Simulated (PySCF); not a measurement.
Job file and geometry (Å, from GFN2-xTB) of an NMR shielding run on `[H]/N=[CH]/[Ga@@H-]([N+]#C)[S]C`, C₃H₇GaN₂S, GIAO PBE0/pcSseg-1 NMR shielding, non-relativistic, gas phase (PySCF); density fitting, a coarse starting grid and PySCF grid level 2 are the driver's defaults:

```
$ OMP_NUM_THREADS=1 python probes_run.py task.json out

{"job": {"kind": "nmr", "xc": "PBE0", "basis": "pcSseg-1"}, "charge": 0, "multiplicity": 1}
C      0.046232     2.778680     0.067156
N      0.053608     1.721020     0.503457
Ga     0.531137    -0.412212     0.294148
C      2.411898    -0.373708    -0.380922
N      2.245799    -1.629588    -0.161162
S     -1.108228    -0.818440    -1.174244
C     -2.506655    -0.546167    -0.010724
H      0.021722     3.759244    -0.332344
H      0.291420    -0.699832     1.777885
H      3.351408    -0.007807    -0.821971
H      3.003633    -2.278143    -0.401737
H     -3.089554     0.296594    -0.370016
H     -2.135443    -0.346586     0.997899
H     -3.117656    -1.443528    -0.009590
```

Task: Write the output of this run.

Result: 
```
coarse grid: 56816 points
cycle   1  E = -2549.9974602153  dE =  9.652e-02  |g| = 1.020e+00  |ddm| = 3.569e+00
cycle   2  E = -2549.8588208119  dE =  1.386e-01  |g| = 1.342e+00  |ddm| = 1.325e+00
cycle   3  E = -2550.0888351552  dE = -2.300e-01  |g| = 3.438e-01  |ddm| = 8.550e-01
cycle   4  E = -2550.1114428645  dE = -2.261e-02  |g| = 1.030e-01  |ddm| = 2.198e-01
cycle   5  E = -2550.1132841397  dE = -1.841e-03  |g| = 2.641e-02  |ddm| = 8.000e-02
cycle   6  E = -2550.1134253383  dE = -1.412e-04  |g| = 1.090e-02  |ddm| = 2.461e-02
cycle   7  E = -2550.1134508566  dE = -2.552e-05  |g| = 1.843e-03  |ddm| = 8.839e-03
cycle   8  E = -2550.1134516799  dE = -8.233e-07  |g| = 4.572e-04  |ddm| = 2.484e-03
final grid: 118248 points
cycle   9  E = -2550.1134584157  dE = -2.517e-09  |g| = 6.155e-04  |ddm| = 1.581e-03
cycle  10  E = -2550.1134582651  dE =  1.506e-07  |g| = 1.040e-03  |ddm| = 1.244e-03
cycle  11  E = -2550.1134584940  dE = -2.290e-07  |g| = 2.392e-04  |ddm| = 7.083e-04
cycle  12  E = -2550.1134585068  dE = -1.280e-08  |g| = 1.934e-05  |ddm| = 1.723e-04
cycle  13  E = -2550.1134585069  dE = -7.822e-11  |g| = 5.979e-06  |ddm| = 1.677e-05
converged SCF energy = -2550.1134585069

GIAO shielding tensors (ppm)
atom      isotropic    diamagn.    paramagn.     s11        s22        s33       span
  0 C       69.679     261.859    -192.181    -24.221    -21.950    255.207    279.427
  1 N      -12.821     334.153    -346.974   -205.854   -185.621    353.013    558.867
  2 Ga    1641.533    2636.441    -994.908   1330.366   1537.838   2056.394    726.027
  3 C      -62.016     258.955    -320.971   -216.274   -103.570    133.797    350.071
  4 N     -139.384     326.432    -465.815   -453.842   -192.872    228.563    682.405
  5 S      697.294    1058.601    -361.307    632.012    664.987    794.883    162.871
  6 C      171.911     249.700     -77.788    159.801    164.973    190.960     31.159
  7 H       28.353      29.503      -1.149     23.253     23.678     38.128     14.876
  8 H       27.911      28.091      -0.180     21.742     22.673     39.318     17.577
  9 H       20.285      30.406     -10.122     15.795     22.121     22.938      7.143
 10 H       18.819      29.599     -10.780     13.230     20.349     22.877      9.647
 11 H       29.620      29.802      -0.182     23.786     27.113     37.962     14.176
 12 H       29.770      29.824      -0.053     23.926     29.829     35.556     11.631
 13 H       29.424      28.649       0.774     23.050     26.844     38.377     15.327
```

Relativistic effects, spin–orbit coupling among them, are left out; they matter for Ga and for the light atoms bonded to it.

Size and cost of the density-fitted run: 185 basis functions, 60 s wall time on 1 thread of an Arm Neoverse N1, shared host; peak memory 0.83 GiB.
